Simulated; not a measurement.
C7H14O2P2Pt⁻, that is Pt(dmpm)(CO)2 with one electron more. The state is a doublet with charge -1. Geometry PBE-D4/def2-SVP, that of the neutral singlet; atoms count from 1.

```xyz
26

Pt    1.153   -1.590    0.442
P     0.177    0.496    1.320
C     1.114    2.083    1.172
C    -0.777    0.770    2.882
C    -1.099    0.611   -0.046
P    -0.308   -0.574   -1.263
C     0.415    0.543   -2.547
C    -1.728   -1.327   -2.181
H     1.894    2.110    1.958
H     1.625    2.109    0.191
H     0.458    2.973    1.276
H    -1.471   -0.079    3.031
H    -0.067    0.784    3.733
H    -1.345    1.723    2.865
H    -1.345    1.628   -0.422
H    -2.031    0.135    0.326
H     1.198    1.169   -2.079
H    -0.350    1.193   -3.021
H     0.901   -0.077   -3.325
H    -1.326   -1.993   -2.971
H    -2.381   -0.561   -2.647
H    -2.318   -1.947   -1.479
C     0.425   -3.180    1.237
O    -0.003   -4.151    1.719
C     3.024   -1.451    0.033
O     4.165   -1.396   -0.204
```

In the def2 sets Pt takes a core potential; there is no spin–orbit coupling. The highest occupied level of the charge -1 doublet lies above zero (up to 2.76 eV). By energy differences it is unbound by 1.26 eV (vertical, against the charge 0 singlet, at PBE0-D4/def2-SVP) and held by the finite basis.

Problem. Estimate the Mulliken populations from the PBE0/def2-SVP orbitals of the program.

Solution. 
```
atom  charge (e)  spin (α − β)  d electrons
 Pt1       -0.23          0.27         8.76
  P2        0.07          0.02            –
  C3       -0.18          0.01            –
  C4       -0.20          0.01            –
  C5       -0.26          0.02            –
  P6        0.07          0.02            –
  C7       -0.18          0.01            –
  C8       -0.20          0.01            –
  H9        0.07          0.00            –
 H10        0.07          0.00            –
 H11        0.03          0.00            –
 H12        0.07          0.00            –
 H13        0.06          0.00            –
 H14        0.03          0.00            –
 H15        0.04          0.00            –
 H16        0.08          0.00            –
 H17        0.07          0.00            –
 H18        0.03          0.00            –
 H19        0.07          0.00            –
 H20        0.06          0.00            –
 H21        0.03          0.00            –
 H22        0.07          0.00            –
 C23       -0.13          0.23            –
 O24       -0.21          0.08            –
 C25       -0.14          0.22            –
 O26       -0.21          0.08            –
```
Mulliken values depend strongly on the basis.

Problem. Where does the spin sit?

Solution. Summed by element: Pt 0.27, P 0.04, C 0.51, H 0.02, O 0.16, of 1 unpaired in all. Largest on single atoms: Pt1 0.27, C23 0.23, C25 0.22.

Problem. And the Mayer bond orders between heavy atoms (over 0.3)?

Solution. Pt1–P2 0.37 (2.46 Å); Pt1–P6 0.37 (2.46 Å); Pt1–C23 1.16 (1.92 Å); Pt1–C25 1.14 (1.92 Å); P2–C3 0.97 (1.85 Å); P2–C4 0.98 (1.85 Å); P2–C5 0.92 (1.87 Å); C5–P6 0.92 (1.87 Å); P6–C7 0.97 (1.85 Å); P6–C8 0.98 (1.85 Å); C23–O24 2.15 (1.17 Å); C25–O26 2.15 (1.17 Å).
